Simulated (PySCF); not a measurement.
Substituent effects on chemical shifts

Parent skeleton `[CH3:1][NH2+:2][CH3:3]`; one hydrogen on atom 1 is replaced by X. Hydrogens on one atom are averaged.

Non-relativistic Hamiltonian, fast rotation and ring inversion assumed for equivalent nuclei, one conformer, no solvent. Shieldings: GIAO PBE0/pcSseg-1; geometry: GFN2-xTB; PySCF 2.14.0 with density-fitted response routines.

Chemical shifts δ = σref − σ; ¹³C, ¹H vs TMS; NH3 for ¹⁵N, all at this level.

Parent (X = H): C1 39.2, N2 54.9, C3 39.2, H(C1) 3.44, H(C3) 3.44 ppm. Effects are Δδ = δ(X) − δ(H), positive for deshielding.

Q: Order these by the shift of C1, most shielded first.
A. X = cPent
B. X = OSiMe3
C. X = CH2CF3
D. X = tBu
E. X = OC2H5
F. X = nPr

A: C (+10.7 ppm), F (+19.9 ppm), A (+23.1 ppm), D (+28.8 ppm), B (+42.7 ppm), E (+47.6 ppm).

Q: Order these by the shift of H(C3), most shielded first.
A. X = CH2CF3
B. X = nPr
C. X = OC2H5

A: B (-0.20 ppm), C (-0.07 ppm), A (+0.08 ppm).

Q: Order these by the shift of N2, most shielded first.
A. X = OC2H5
B. X = cPr
C. X = CH2CF3
D. X = nPr
E. X = CHF2
F. X = OSiMe3

A: E (-3.4 ppm), C (+5.2 ppm), D (+16.3 ppm), B (+18.4 ppm), A (+21.5 ppm), F (+23.9 ppm).

Experimental scales use liquid or dissolved standards, which lie at an offset from isolated NH3 (liquid NH3: subtract about 20 ppm).

Timing: 10 timed runs behind this (PBE0/pcSseg-1 NMR shielding; inputs of 11 to 24 atoms) took 4.1 to 43 s of wall time each (median 21 s), on one thread of Arm Neoverse V1 or Arm Neoverse V2 (where recorded). Some hosts were shared, so the times are rough.
